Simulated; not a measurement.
Pr V, 55 electrons, occupied as [Kr] 4d10 4f1 5s2 5p5.5 5d0.5 (fractional occupations, a model configuration). All-electron calculation, scalar-relativistic Kohn-Sham, PBE, spin-polarised, spherical densities, finite nucleus; open shells are filled with parallel spins first (spin-orbit coupling, left out, can overturn this in heavy ions); Fermi nuclear charge, rms radius 4.8919 fm. Program: a radial shooting solver on a logarithmic mesh with Libxc functionals.

Unscreened Slater integrals over Kohn-Sham orbitals (cm^-1). They are taken over the spin-up orbitals.

integral,value
"F0(5d,5d)",95720
"F2(5d,5d)",51312
"F4(5d,5d)",34676
"F0(5d,4f)",118750
"F2(5d,4f)",35269
"F4(5d,4f)",18229
"G1(5d,4f)",16422
"G3(5d,4f)",14015
"G5(5d,4f)",10891
"F0(5d,5p)",106360
"F2(5d,5p)",54210
"G1(5d,5p)",64729
"G3(5d,5p)",40657
"F0(5d,5s)",110170
"G2(5d,5s)",43388
"F0(4f,4f)",217730
"F2(4f,4f)",104400
"F4(4f,4f)",65673
"F6(4f,4f)",47292
"F0(4f,5p)",145840
"F2(4f,5p)",53563
"G2(4f,5p)",27850
"G4(4f,5p)",21873
"F0(4f,5s)",159610
"G3(4f,5s)",31610
"F0(5p,5p)",123180
"F2(5p,5p)",67060
"F0(5p,5s)",129970
"G1(5p,5s)",88082
"F0(5s,5s)",138480

Derived for the open shells (J is the average intra-shell exchange parameter used in DFT+U). 4f: F4/F2 = 0.629, F6/F2 = 0.453, J = (286 F2 + 195 F4 + 250 F6)/6435 = 8468 cm^-1. 5p: J = F2/5 = 13410 cm^-1. 5d: Racah B = F2/49 - 5 F4/441 = 654.0 cm^-1, C = 35 F4/441 = 2752 cm^-1, C/B = 4.21, F4/F2 = 0.676, J = (F2 + F4)/14 = 6142 cm^-1.

Cost: the calculation behind this took 0.24 s on one thread (processor not recorded).
